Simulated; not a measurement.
Md LXXVII, 25 electrons, occupied as [Ar] 3d7. All-electron calculation, non-relativistic Kohn-Sham, LB94 model potential, spin-polarised, spherical densities, point nucleus; open shells are filled with parallel spins first (spin-orbit coupling, left out, can overturn this in heavy ions); relativity is left out, which matters for an element this heavy. Program: a radial shooting solver on a logarithmic mesh with Libxc functionals.

Normalised radial functions P(r) = r R(r), r in bohr:

| r | 2p down | 3p down | 3d down |
|---|---|---|---|
| 0.00144 | 0.0374 | 0.0202 | 0.0002 |
| 0.002048 | 0.0733 | 0.0395 | 0.0006 |
| 0.002935 | 0.1441 | 0.0776 | 0.0016 |
| 0.004173 | 0.2737 | 0.1473 | 0.0043 |
| 0.005934 | 0.5066 | 0.2721 | 0.0118 |
| 0.008505 | 0.9152 | 0.4890 | 0.0318 |
| 0.01209 | 1.5471 | 0.8179 | 0.0813 |
| 0.0172 | 2.4281 | 1.2538 | 0.1978 |
| 0.02465 | 3.4543 | 1.6852 | 0.4578 |
| 0.03505 | 4.2010 | 1.7718 | 0.9451 |
| 0.04983 | 4.1543 | 1.0653 | 1.7102 |
| 0.07142 | 3.0383 | -0.6488 | 2.5946 |
| 0.1016 | 1.4788 | -2.4690 | 3.0188 |
| 0.1444 | 0.4062 | -2.9237 | 2.4825 |
| 0.207 | 0.0472 | -1.6999 | 1.2304 |
| 0.2943 | 0.0018 | -0.4474 | 0.3074 |
| 0.4185 | 0.0000 | -0.0407 | 0.0285 |
| 0.5998 | 0.0000 | -0.0008 | 0.0006 |
| 0.8529 | 0.0000 | 0.0000 | 0.0000 |

2p down: eigenvalue -26643 eV, 0 radial nodes, <r> = 0.0522 bohr, 90 % of the charge inside 0.0840 bohr. 3p down: eigenvalue -10462.3 eV, 1 radial node at r = 0.0634 bohr, <r> = 0.140 bohr, 90 % of the charge inside 0.207 bohr. 3d down: eigenvalue -9991.5 eV, 0 radial nodes, <r> = 0.120 bohr, 90 % of the charge inside 0.183 bohr.

The calculation behind this took 0.15 s on one thread (processor not recorded).
